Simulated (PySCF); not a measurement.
The PySCF input:
```python
from pyscf import gto, scf, dft

mol = gto.Mole()
mol.atom = '''
    Si   -0.00000000   -0.00000000   -0.10104690
    H     0.00000000    0.00000000    1.41465662
'''
mol.basis = 'cc-pvdz'
mol.spin = 1
mol.verbose = 4
mol.build()

mf = dft.ROKS(mol)
mf.xc = 'pbe'
mf.kernel()
```

What Mulliken (on the basis functions themselves) charges in atom order does PBE/cc-pVDZ give?

Si1 0.05, H2 -0.05

These values belong to the state on which the SCF converged, which isn't shown to be the lowest.
